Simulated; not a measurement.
The numbers below are computed, except where a source is named.
All-electron atom: the americium ion Am2+ in [Rn] 5f6 6d1 (not the ground configuration).

Level of theory: scalar-relativistic Kohn-Sham, PBEsol, spin-polarised, spherical densities, finite nucleus; open shells are filled with parallel spins first (spin-orbit coupling, left out, can overturn this in heavy ions); Fermi nuclear charge, rms radius 5.9048 fm (a radial shooting solver on a logarithmic mesh with Libxc functionals).

Energy parts (eV):
| part | energy |
|---|---|
| total | -826090.00 |
| kinetic | 983498.75 |
| electron-nucleus | -2100826.50 |
| Hartree | 304643.93 |
| exchange-correlation | -13406.18 |

Orbitals (lengths in bohr, moments of r in powers of bohr; r(90%) holds 90 % of the orbital's charge):
| orbital | occ. | eigenvalue (eV) | <r> | <r^4> | <r^2> | r(90%) |
|---|---|---|---|---|---|---|
| 1s up | 1 | -125377.7 | 0.01302 | 1.651e-07 | 0.0002391 | 0.0242 |
| 1s down | 1 | -125377.7 | 0.01302 | 1.651e-07 | 0.0002391 | 0.0242 |
| 2s up | 1 | -23750.90 | 0.05461 | 0.00002224 | 0.003555 | 0.0854 |
| 2s down | 1 | -23750.86 | 0.05461 | 0.00002224 | 0.003555 | 0.0854 |
| 2p up | 3 | -19524.50 | 0.05132 | 0.00002090 | 0.003232 | 0.0840 |
| 2p down | 3 | -19524.46 | 0.05132 | 0.00002090 | 0.003232 | 0.0840 |
| 3s up | 1 | -6072.013 | 0.1410 | 0.0007829 | 0.02277 | 0.207 |
| 3s down | 1 | -6071.349 | 0.1410 | 0.0007828 | 0.02277 | 0.207 |
| 3p up | 3 | -4907.290 | 0.1459 | 0.0009557 | 0.02472 | 0.218 |
| 3p down | 3 | -4906.595 | 0.1459 | 0.0009555 | 0.02471 | 0.218 |
| 3d up | 5 | -3942.179 | 0.1329 | 0.0007408 | 0.02064 | 0.206 |
| 3d down | 5 | -3941.623 | 0.1329 | 0.0007407 | 0.02063 | 0.206 |
| 4s up | 1 | -1588.260 | 0.3042 | 0.01556 | 0.1044 | 0.435 |
| 4s down | 1 | -1587.800 | 0.3042 | 0.01556 | 0.1044 | 0.435 |
| 4p up | 3 | -1208.012 | 0.3289 | 0.02193 | 0.1228 | 0.475 |
| 4p down | 3 | -1207.612 | 0.3289 | 0.02192 | 0.1228 | 0.475 |
| 4d up | 5 | -841.4031 | 0.3406 | 0.02728 | 0.1334 | 0.503 |
| 4d down | 5 | -840.9604 | 0.3406 | 0.02724 | 0.1334 | 0.503 |
| 4f up | 7 | -459.1625 | 0.3339 | 0.02981 | 0.1301 | 0.515 |
| 4f down | 7 | -458.4941 | 0.3338 | 0.02970 | 0.1299 | 0.515 |
| 5s up | 1 | -371.4092 | 0.6267 | 0.2693 | 0.4389 | 0.884 |
| 5s down | 1 | -369.2251 | 0.6253 | 0.2668 | 0.4369 | 0.881 |
| 5p up | 3 | -251.9630 | 0.7070 | 0.4477 | 0.5607 | 1.00 |
| 5p down | 3 | -249.1480 | 0.7049 | 0.4428 | 0.5575 | 1.00 |
| 5d up | 5 | -130.4731 | 0.8236 | 0.8922 | 0.7699 | 1.20 |
| 5d down | 5 | -127.0659 | 0.8210 | 0.8841 | 0.7655 | 1.19 |
| 5f up | 6 | -20.9733 | 1.254 | 7.634 | 1.914 | 2.01 |
| 5f down | 0 | -17.4171 | 1.284 | 9.133 | 2.034 | 2.08 |
| 6s up | 1 | -68.9433 | 1.370 | 6.286 | 2.096 | 1.94 |
| 6s down | 1 | -65.4402 | 1.379 | 6.494 | 2.126 | 1.96 |
| 6p up | 3 | -40.0928 | 1.692 | 15.32 | 3.216 | 2.44 |
| 6p down | 3 | -37.2236 | 1.715 | 16.31 | 3.305 | 2.47 |
| 6d up | 1 | -15.1246 | 2.576 | 94.58 | 7.609 | 3.86 |
| 6d down | 0 | -13.2820 | 2.676 | 111.9 | 8.233 | 4.03 |

The highest occupied level is 6d up at -15.125 eV. The configuration is held as typed, so some empty levels lie below it. The density falls to 0.001 e/bohr^3 at r = 3.90 bohr. The spin density at the nucleus is -29.28 e/bohr^3 (1s 0.03, 2s -3.08, 3s -16.52, 4s 14.97, 5s -66.88, 6s 42.20).

The calculation behind this took 0.45 s (wall time) on one thread (processor not recorded).
